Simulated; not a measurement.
A geometry optimisation was started from the structure below. [MgF2]+ (intended: bonds Mg1–F2, Mg1–F3), positions of Mg1 and F3 exchanged.

```xyz
3

Mg     0.2123    -1.2633     1.1102
F     -0.2123     1.2633    -1.1102
F      0.0000     0.0000     0.0000
```
Charge +1, spin multiplicity 2.

Problem. Where does a relaxation with PBE-D3(BJ)/def2-TZVP, unrestricted take it?

Solution. After 6 energy evaluations the energy has fallen by 10.7 kcal/mol and it ends as a complex of FMg + F (closest contact F2···F3 2.3 Å, total charge +1). The end point (C∞v): saddle of order 2, 59i, 59i cm⁻¹. The lowest imaginary mode moves mainly F3. The symmetry of the start probably held the run here.
Pushed off the saddle, the structure relaxes by a further 40.5 kcal/mol and now the intended bonds are there. Newly counted as bonds: Mg1–F2 (4.02 → 1.83 Å). The end point (C2v): minimum.

Final geometry:
```xyz
3

Mg     0.6784    -0.5245     0.4609
F      0.4294     0.8389    -0.7373
F     -1.1326    -0.3168     0.2784
```

At the end point <S²> = 0.75. At the first point: Which piece holds the charge and spin is not read from the run. Bonds are judged by distance (1.2 times the sum of covalent radii, 1.32 for bridging hydrogen, 1.5 where pieces are held stiffly; atoms across a flat four-ring of two O, N, S or halogen bridges, and doubly bridged s-block atoms, are not joined).
